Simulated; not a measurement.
Results of a calculation; reference values are marked as such.
H I, 1 electrons, occupied as 1s1.

Code: a radial shooting solver on a logarithmic mesh with Libxc functionals. Model: scalar-relativistic Kohn-Sham, XLYP, spin-polarised, spherical densities, point nucleus; open shells are filled with parallel spins first.

Energy parts (eV):
part                   energy
total                 -13.602
kinetic                13.603
electron-nucleus      -27.186
Hartree                 8.371
exchange-correlation   -8.390

Orbitals (lengths in bohr, moments of r in powers of bohr; <r^-3> diverges for s and p1/2):
[
 {"orbital": "1s up", "occ.": "1", "eigenvalue (eV)": "-7.4574", "<r>": "1.539", "<r^4>": "28.51", "<r^-3>": "-", "<r^2>": "3.234"}
]

The highest occupied level is 1s up at -7.457 eV. The density falls to 0.001 e/bohr^3 at r = 2.91 bohr. Summed over all electrons, <r^2> = 3.234 bohr^2, which gives a Langevin (diamagnetic) susceptibility term of -2.56 x 10^-6 cm^3/mol. For comparison, the ionisation energy in NIST's Atomic Spectra Database is 13.598 eV (theoretical). In exact Kohn-Sham theory the highest level is minus the ionisation energy, but local and semilocal functionals leave it too shallow, through self-interaction and a potential that decays too fast; potentials with the right tail come closer.

The calculation behind this took 0.05 s on one thread (processor not recorded).
